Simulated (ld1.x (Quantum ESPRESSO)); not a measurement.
# protactinium PAW: all-electron and pseudo phase curves

protactinium (Pa), PAW, made with ld1.x (Quantum ESPRESSO) 7.5 (LDA (PZ), non-relativistic). Core [Xe] 4f14 5d10, reference 5f3 6s2 6p6 6d0 7s2 7p0. Waves: 6s (bound): rcut 2.20, rcutus 2.55 bohr; 7s (bound): rcut 2.20, rcutus 2.55 bohr; 6p (bound): rcut 3.50, rcutus 4.05 bohr; 7p (bound, empty): rcut 3.50, rcutus 4.05 bohr; 6d (bound, empty): rcut 2.45, rcutus 2.65 bohr; 6d channel at 0.35 Ry: rcut 2.45, rcutus 2.65 bohr; 5f (bound): rcut 1.80, rcutus 1.95 bohr; 5f channel at 3.4 Ry: rcut 1.80, rcutus 1.95 bohr. Local part: all-electron potential smoothed inside 3.20 bohr (lloc = -1). Core correction: Bessel-smoothed model core, default radius (core density twice the valence density). Augmentation charge: BESSEL, radius 1.55 bohr.

The phase is arctan(r·u′/u) with u = r·R(r), unwrapped; energies in Ry, scanned from -4 to 5 Ry. A pole is an energy at which the radial function vanishes at the test radius. The pseudo phase is shifted by a multiple of π to meet the all-electron one at the reference energy, and phase errors are pseudo minus all-electron; the curves can meet again beyond the range given. Levels narrower than the energy grid can be missing from the lists of poles.

```csv
channel,radius (bohr),reference energy (Ry),"poles, all-electron","poles, pseudo",unbroken range about the reference energy with phases within 0.05 rad,phase error 1 Ry above the reference energy (rad)
p,4.41,-0.10,"-1.42, 1.19, 4.81","-1.42, -0.54, 0.85",-0.4 to 0.0,-0.085
d,4.41,-0.22,"-0.00, 2.38","-0.00, 2.38",below 3.8,-0.000
f,4.41,-0.38,"-0.36, 1.57, 4.42","-0.36, 1.60, 4.46",below 0.5,+0.089
```

The ghost test of this file was not conclusive. Its overlap operator is not positive definite in a basis up to 400 Ry (lowest eigenvalue s -0.74, p -1.23), so the file is unfit for use: the generalised eigenproblem breaks down once the basis is large enough, and its test numbers describe a broken file.

Phases in the f channel:

```json
{"E (Ry)": "-4.00", "all-electron": "1.460", "pseudo": "1.460"}
{"E (Ry)": "-3.52", "all-electron": "1.453", "pseudo": "1.453"}
{"E (Ry)": "-3.04", "all-electron": "1.445", "pseudo": "1.445"}
{"E (Ry)": "-2.56", "all-electron": "1.435", "pseudo": "1.435"}
{"E (Ry)": "-2.08", "all-electron": "1.421", "pseudo": "1.421"}
{"E (Ry)": "-1.60", "all-electron": "1.403", "pseudo": "1.403"}
{"E (Ry)": "-1.12", "all-electron": "1.374", "pseudo": "1.375"}
{"E (Ry)": "-0.64", "all-electron": "1.319", "pseudo": "1.320"}
{"E (Ry)": "-0.16", "all-electron": "-1.858", "pseudo": "-1.857"}
{"E (Ry)": "0.32", "all-electron": "-2.154", "pseudo": "-2.140"}
{"E (Ry)": "0.80", "all-electron": "-4.031", "pseudo": "-3.969"}
{"E (Ry)": "1.28", "all-electron": "-4.614", "pseudo": "-4.601"}
{"E (Ry)": "1.76", "all-electron": "-4.762", "pseudo": "-4.753"}
{"E (Ry)": "2.24", "all-electron": "-4.905", "pseudo": "-4.894"}
{"E (Ry)": "2.72", "all-electron": "-5.600", "pseudo": "-5.551"}
{"E (Ry)": "3.20", "all-electron": "-7.556", "pseudo": "-7.555"}
{"E (Ry)": "3.68", "all-electron": "-7.755", "pseudo": "-7.754"}
{"E (Ry)": "4.16", "all-electron": "-7.827", "pseudo": "-7.825"}
{"E (Ry)": "4.64", "all-electron": "-7.875", "pseudo": "-7.870"}
```

The run behind this took 4.7 s of wall time on one thread (processor not recorded).
